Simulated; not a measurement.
Match the barriers

Saddle point of CH4BClFN, singlet (CH₄BClFN ([CH3][NH][B]([F])[Cl]) → CH₃BFN ([CH3][N][B][F]) + HCl; bonds formed: Cl2–H5; bonds broken: B1–Cl2, N3–H5), PBE0-D4/def2-TZVP structure:

```
9
angstrom
B -1.0356 -0.5282 0.7204
Cl -0.2439 -2.7792 -0.2404
N -0.0646 -0.0312 0.0452
C 0.6554 1.1464 -0.3304
H 0.1651 -1.3533 -0.3368
F -2.0418 -0.8288 1.4531
H 1.7013 1.0595 -0.0282
H 0.2357 2.0417 0.1322
H 0.6284 1.2731 -1.4150
```

Program: an electronic-structure code. Basis: def2-TZVPP, with def2-QZVPP for the basis limit. Cores are frozen in the correlated methods. B3LYP uses VWN-RPA correlation. Extrapolation: Hartree–Fock as exp(−7.88 √X), correlation as X^−2.97. Four methods, as single points on the PBE0-D4 structures, gave these electronic barriers from the start structure: 281.9, 296.5, 324.4, 352.8 kJ/mol.

Question: The methods were, in alphabetical order, B3LYP-D4, BHLYP-D4, HF, SPW92. Which gave which? (Judge from chemistry; the calculation decides.)

Answer: The calculation gives: SPW92 281.9; B3LYP-D4 296.5; BHLYP-D4 324.4; HF 352.8 kJ/mol. For comparison, CCSD(T) at an estimated basis limit (MP2 extrapolated from triple and quadruple zeta, plus CCSD(T) − MP2 in triple zeta) gives 313.9 kJ/mol.

No T1 diagnostic of these runs exceeds 0.013.

Labels in which every atom is bracketed show which atoms are joined, not bond orders.

For scale, one of the runs: CCSD(T)/def2-TZVPP, 222 basis functions (an equivalent command: `dft run in.yaml --threads 4`). The run took 110 s on 4 CPU threads (shared host), with 3.6 GiB of host memory at its peak.
